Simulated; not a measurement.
Reactions of CH₄MgO₂, SMILES `C[O][Mg][OH]`.

Gas-phase electronic energies from the program, PBE0-D4/def2-TZVP geometries. CBS: MP2 limit from def2 TZ/QZ plus the TZ coupled-cluster correction, frozen cores. This one scheme is used for every species. DFT in def2-TZVPP. B3LYP here is the variant with VWN-RPA as its local correlation; programs differ in this. For Br, Mg outer-core shells are correlated without core-valence functions, which leaves a few kJ/mol of doubt a bond. Scalar relativity is left out up to krypton. Each species was taken in one conformer, which may not be the lowest.

```tsv
reaction	PBE-D4 (kcal/mol)	CCSD/CBS(def2) (kcal/mol)	B3LYP-D4 (kcal/mol)	HF/CBS(def2) (kcal/mol)
`C[O][Mg][OH]` + NH₃ → `C[O][Mg][NH2]` + H₂O	14.0	14.9	15.0	16.4
`C[O][Mg][OH]` + HBr → `[OH][Mg][Br]` + CH₃OH	-21.9	-22.5	-21.6	-26.9
`C[O][Mg][OH]` + `CNC` → `C[N](C)[Mg][OH]` + CH₃OH	16.3	18.3	18.1	21.7
`C[O][Mg][OH]` + `CC[SiH2]S` → `CCC[SiH2]S` + `[OH][Mg][OH]`	-13.5	-14.6	-12.8	-10.4
`C[O][Mg][OH]` + `FBC[SiH3]` → `CC([SiH3])BF` + `[OH][Mg][OH]`	-9.9	-10.3	-8.8	-5.5
`C[O][Mg][OH]` + CH₃SH → `C[S][Mg][OH]` + CH₃OH	-1.0	1.1	1.1	1.2
```

Problem. Give the CCSD(T)/CBS values in the same order. (Best estimate.)

Solution. The calculation gave: 14.6, -22.1, 17.6, -15.0, -10.9, 0.7 kcal/mol.

Largest T1 diagnostic: 0.012, for `FBC[SiH3]`.

Wall-clock times of runs on species here: PBE0-D4/def2-TZVP vibrational analysis (15 runs), 0.8 s to 11 min each. They ran on 2 to 4 threads of various AMD EPYC, Arm Neoverse and Intel Xeon processors (where recorded). Some shared hosts; development build.
